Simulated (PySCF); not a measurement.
H7NOSi2 (SMILES N[SiH2]O[SiH3]), singlet, at a GFN2-xTB geometry; CASSCF(8,9)/6-31G in PySCF.

Starting point, a job that works:

PySCF was given this input:
```python
from pyscf import gto, scf, mcscf
import numpy

mol = gto.M(
    atom='''
Si    1.88755958    0.06525472    0.22429815
O     0.42246048    0.09795816   -0.45280841
Si   -1.16499592   -0.21906192   -0.54861213
N    -1.85674309    0.16890979    0.97866101
H     2.26223018   -1.32479642    0.47894982
H     2.74804736    0.70040114   -0.77111330
H     1.84109962    0.82801252    1.47318254
H    -1.57726142    0.59559302   -1.69460152
H    -1.37240916   -1.65108020   -0.73834138
H    -1.55727948    1.01092530    1.44434913
H    -2.84280032    0.02821168    1.11981080
''',
    basis='6-31g',
    verbose=4,
)

mf = scf.RHF(mol)
mf.kernel()
mc = mcscf.CASSCF(mf, 9, 8)
mc.fix_spin_(ss=0.0)
mc.kernel()
occ = numpy.linalg.eigvalsh(mc.fcisolver.make_rdm1(mc.ci, mc.ncas, mc.nelecas))[::-1]
ss = mc.fcisolver.spin_square(mc.ci, mc.ncas, mc.nelecas)[0]
print('natural occupations', occ.round(4), ' <S^2>', round(ss, 4))
```

It converges to -711.22203 Eh.

Edit:
```diff
 mf.kernel()
-mc = mcscf.CASSCF(mf, 9, 8)
+mc = mcscf.CASSCF(mf, 9, 9)
 mc.fix_spin_(ss=0.0)
```

Problem. What does the program do after this edit?

Solution. The active electrons leave an odd number for the core. The run stops with an error: `AssertionError`.

Edit:
```diff
 mf.kernel()
-mc = mcscf.CASSCF(mf, 9, 8)
+mc = mcscf.CASSCF(mf, 8, 9)
 mc.fix_spin_(ss=0.0)
```

Problem. Predict the outcome of the edited job.

Solution. The numbers of orbitals and electrons are swapped; PySCF takes orbitals first. The run stops with an error: `AssertionError`.

Edit:
```diff
 mc.fix_spin_(ss=0.0)
+mc.max_cycle_macro = 1
 mc.kernel()
```

Problem. What happens when this is run?

Solution. max_cycle_macro is too small. The run doesn't converge: `1-step CASSCF not converged,   1 macro ( 21 JK   4 micro) steps`.
